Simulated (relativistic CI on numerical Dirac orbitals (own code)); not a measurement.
# Radial parameters of Rn LXXXI

Computed by Dirac-Coulomb-Breit CI, separate exchange-only KLI orbitals for each configuration, a model potential for QED, unscaled Slater integrals (own radial code, finite nucleus).

Slater integrals F^k, G^k are unscaled and averaged over j, outside the closed core 1s2; ζ comes from projecting the Hamiltonian with its Breit term on Σ l·s of the shell.

- 2s2 2p2: F^2(2p,2p) = 1.6851e+06, ζ(2p) = 1.5706e+07 cm⁻¹; <r>(2p) = 0.055, <r^2>(2p) = 0.003716 (bohr units).
- 2s 2p3: F^2(2p,2p) = 1.6842e+06, G^1(2s,2p) = 1.8461e+06, ζ(2p) = 1.5683e+07 cm⁻¹; <r>(2s) = 0.06063, <r^2>(2s) = 0.004405, <r>(2p) = 0.05503, <r^2>(2p) = 0.00372 (bohr units).
- 2p4: F^2(2p,2p) = 1.6825e+06, ζ(2p) = 1.5661e+07 cm⁻¹; <r>(2p) = 0.05509, <r^2>(2p) = 0.003728 (bohr units).

Averages of the first 10 configurations, taken without configuration mixing, which lowers the lowest level and can move excited configurations by several eV; other configurations of the list can lie among them:

```json
{"Configuration": "2s2 2p2", "Parity": "even", "States": "15", "Average energy above the lowest level (eV)": "3867.4"}
{"Configuration": "2s 2p3", "Parity": "odd", "States": "40", "Average energy above the lowest level (eV)": "6210.9"}
{"Configuration": "2p4", "Parity": "even", "States": "15", "Average energy above the lowest level (eV)": "8630.9"}
{"Configuration": "2s2 2p 3s", "Parity": "odd", "States": "12", "Average energy above the lowest level (eV)": "16926.7"}
{"Configuration": "2p3 3s", "Parity": "odd", "States": "40", "Average energy above the lowest level (eV)": "21609.8"}
{"Configuration": "2s2 2p 3p", "Parity": "even", "States": "36", "Average energy above the lowest level (eV)": "17626.4"}
{"Configuration": "2p3 3p", "Parity": "even", "States": "120", "Average energy above the lowest level (eV)": "22293.2"}
{"Configuration": "2p3 3d", "Parity": "odd", "States": "200", "Average energy above the lowest level (eV)": "22800.4"}
{"Configuration": "2s2 2p 3d", "Parity": "odd", "States": "60", "Average energy above the lowest level (eV)": "18132.8"}
{"Configuration": "2s 2p2 3s", "Parity": "even", "States": "60", "Average energy above the lowest level (eV)": "19229.8"}
```

The calculation behind this took 1.1 s on one thread (processor not recorded).
